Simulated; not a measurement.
Computed with an electronic-structure code on PBE0-D4/def2-TZVP structures; ΔE is electronic, products minus reactants. CBS: MP2 limit from def2 TZ/QZ plus the TZ coupled-cluster correction, frozen cores. This one scheme is used for every species. Functionals use def2-TZVPP. No spin–orbit coupling; open shells (•) take unrestricted orbitals. Each species was taken in one conformer, which may not be the lowest.

Reaction (homolysis of the C–O bond): `BOC(C)C` → `C[CH]C`• + `B[O]`•

CCSD(T)/CBS gives +372.1 kJ/mol.

Another level gave +392.0 kJ/mol. Which?
A. CAM-B3LYP/def2-TZVPP
B. LDA (SPW92)/def2-TZVPP
C. BLYP-D4/def2-TZVPP
D. B97M-V/def2-TZVPP

B. LDA (SPW92) 392.0, CAM-B3LYP 334.6, BLYP-D4 309.2, B97M-V 330.4 kJ/mol.

Largest T1 diagnostic among the species: 0.040.

From BLYP to BHLYP (50 % exact exchange), in def2-TZVPP and without D4, ΔE moves by +29.1 kJ/mol. Leaving LDA and LC-ωPBE aside and taking each functional with its dispersion term where it has one, the values, not all of them listed here, spread over 56.1 kJ/mol, from BLYP-D4 to PBE-QIDH. LDA lies +75.8 kJ/mol from PBE without D4, its usual overbinding. At CCSD(T), def2-SVP lies −19.0 kJ/mol from the extrapolated value and def2-TZVPP −10.4 kJ/mol: correlation converges slowly with the basis, and small sets miss more of it in the bonded molecule than in its fragments.

CCSD(T)/CBS has its own doubt, a few kJ/mol and more with outer-core shells, so smaller differences from it don't rank the levels.

Wall-clock times of runs on species here (4 to 14 atoms): BLYP-D4/def2-TZVPP single point (3 runs), 0.6 to 2.4 s each; CCSD(T)/def2-SVP single point (3 runs), 0.5 to 7 s each; PBE0-D4/def2-TZVP relaxation (3 runs), 4.1 to 21 s each; CCSD(T)/def2-TZVPP single point (3 runs), 3.8 s to 6.4 min each. They ran on 2 to 4 threads (processor not recorded). The program was a development build.
